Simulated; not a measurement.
Pu51+, configuration [Kr] 4d7.

Method: Dirac Kohn-Sham, LB94 model potential, spin-unpolarised, spherical densities, finite nucleus; open shells fill j = l - 1/2 first; Fermi nuclear charge, rms radius 5.8948 fm; computed with a radial shooting solver on a logarithmic mesh with Libxc functionals.

Energy parts (Ry):
| part | energy |
|---|---|
| kinetic | 69823.8871 |
| electron-nucleus | -136179.7468 |
| Hartree | 11497.5057 |
(The LB94 potential has no energy functional, so no total or exchange-correlation energy is given.)

Orbitals (lengths in bohr, moments of r in powers of bohr; r(max) is where P^2 peaks):
\begin{tabular}{lrrrr}
orbital & occ. & eigenvalue (Ry) & <1/r> & r(max) \\ \hline
1s1/2 & 2 & -9174.943 & 127.4 & 0.007811 \\
2s1/2 & 2 & -1883.972 & 32.40 & 0.04694 \\
2p1/2 & 2 & -1828.016 & 32.44 & 0.03323 \\
2p3/2 & 4 & -1512.509 & 23.41 & 0.04246 \\
3s1/2 & 2 & -617.7462 & 11.86 & 0.1322 \\
3p1/2 & 2 & -592.0410 & 11.79 & 0.1221 \\
3p3/2 & 4 & -517.5322 & 9.419 & 0.1400 \\
3d3/2 & 4 & -476.7374 & 9.300 & 0.1074 \\
3d5/2 & 6 & -461.7154 & 8.832 & 0.1121 \\
4s1/2 & 2 & -278.0355 & 5.507 & 0.2834 \\
4p1/2 & 2 & -266.4964 & 5.438 & 0.2776 \\
4p3/2 & 4 & -242.7904 & 4.604 & 0.3073 \\
4d3/2 & 4 & -224.7428 & 4.491 & 0.2902 \\
4d5/2 & 3 & -219.9814 & 4.325 & 0.2982 \\
\end{tabular}

The highest occupied level is 4d5/2 at -2993.0 eV. Summed over all electrons, <r^2> = 1.972 bohr^2, which gives a Langevin (diamagnetic) susceptibility term of -1.56 x 10^-6 cm^3/mol. The electron density at the nucleus is 7.249e+06 e/bohr^3. The density falls to 0.001 e/bohr^3 at r = 0.86 bohr.

The calculation behind this took 0.1 s of wall time on one thread (processor not recorded).
